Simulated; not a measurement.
Reactions of CH5FO2Si (`OC(O)(F)[SiH3]`).

Computed with an electronic-structure code on PBE0-D4/def2-TZVP structures; ΔE is electronic, products minus reactants. CCSD(T)/CBS adds triple-zeta CCSD(T) − MP2 to the extrapolated MP2 energy (def2 sets, frozen cores). This one scheme is used for every species, atoms too. No spin–orbit coupling; open shells (•) take unrestricted orbitals. Spin–orbit coupling would lower the free atoms: a little for C, F, O, Si. Each species was taken in one conformer, which may not be the lowest.

```
                                                                                reaction  HF/CBS(def2) (eV)  CCSD(T)/CBS(def2) (eV)
                                             `OC(O)(F)[SiH3]` + H₂ → `OC(O)[SiH3]` + H–F              -0.50                   -0.55
                                                  `OC(O)(F)[SiH3]` → `OC(O)F` + `[SiH2]`               1.80                    2.09
                                          `OC(O)(F)[SiH3]` → C• + F• + 5 H• + 2 O• + Si•              25.15                   36.67
                                 `OC(O)(F)[SiH3]` + `N[SiH3]` → `OC(O)(F)N[SiH3]` + SiH₄              -0.34                   -0.20
                                         `OC(O)(F)[SiH3]` + H₂S → `OC(F)([SiH3])S` + H₂O               0.32                    0.03
                                         `OC(O)(F)[SiH3]` + H–F → `OC(F)(F)[SiH3]` + H₂O              -0.19                   -0.07
          `OC(O)(F)[SiH3]` + `[OH][Al]([SH])[Cl]` → `[SiH3][O][Al]([SH])[Cl]` + `OC(O)F`              -1.83                   -1.46
                                             `OC(O)(F)[SiH3]` + H₂ → `OC(F)[SiH3]` + H₂O              -0.62                   -0.54
                                         `OC(O)(F)[SiH3]` + H₂O → `OC(O)(O)[SiH3]` + H–F               0.13                    0.00
`OC(O)(F)[SiH3]` + `[OH][Al]([OH])[O][SiH3]` → `[OH][Al]([O][SiH3])[O][SiH3]` + `OC(O)F`              -1.84                   -1.46
```

Largest T1 diagnostic: 0.014, for `[SiH2]`.

Wall times of runs on species here (2 to 13 atoms): PBE0-D4/def2-TZVP vibrational analysis (13 runs), 0.15 s to 2.8 min each on 2 to 8 threads; PBE0-D4/def2-TZVP relaxation (19 runs), 0.15 s to 2 min each on 2 to 8 threads, plus one NVIDIA H100 GPU for one of the runs. They ran on various AMD EPYC, Arm Neoverse and Intel Xeon processors (where recorded). Some hosts and some GPUs were shared, so the times are rough. The program was a development build.
